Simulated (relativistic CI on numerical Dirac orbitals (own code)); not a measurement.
## Po III: what numerical and physical settings do to a radial Dirac CI calculation

Reference input:

```
atom Po  Z=84  charge=2  electrons=82
nucleus A=209  rms_radius_fm=5.5628
hamiltonian dirac-coulomb  breit=on  qed=on  c_scale=1
orbitals kli  potential=per-configuration
slater_scale 1
correlation none
mixing on
grid step=0.0125 r_max=107.9
scf mixing=0.4 start=green max_iterations=150 tolerance=2e-08 node_fill=0.05
configurations
  [Xe] 4f14 5d10 6s2 6p2
  [Xe] 4f14 5d10 6s 6p3
  [Xe] 4f14 5d10 6s2 6p 6d
  [Xe] 4f14 5d10 6s2 6p 7s
  [Xe] 4f14 5d10 6s2 6d2
end
```

Computed lowest total energy -22184.43301 Ha, first excitation 18874.0 cm⁻¹, 60 SCF steps. Runs with settings changed; * marks those that are bad on purpose:

```csv
Changed,Outcome,Lowest level,ΔE (Ha),First excitation (cm⁻¹),SCF steps,Message
grid step 0.03,converged,6s2 6p2 3P_0,0.00055,18874.0,60,
grid step 0.006,converged,6s2 6p2 3P_0,-0.000228,18874.0,60,
"Slater scale 0.5, SCF mixing 0.2",converged,6s2 6p2 3P_0,0.00159,21364.8,70,
SCF tolerance 1e-14 *,not converged,,,,141,SCF of 1s2 2s2 2p6 3s2 3p6 3d10 4s2 4p6 4d10 4f14 5s2 5p6 5d10 6s 6p3 did not converge
```

With so few configurations and no correlation, terms lie too far apart (by 10 to 50 % near neutrality), their order can be wrong, and levels of other configurations are missing.
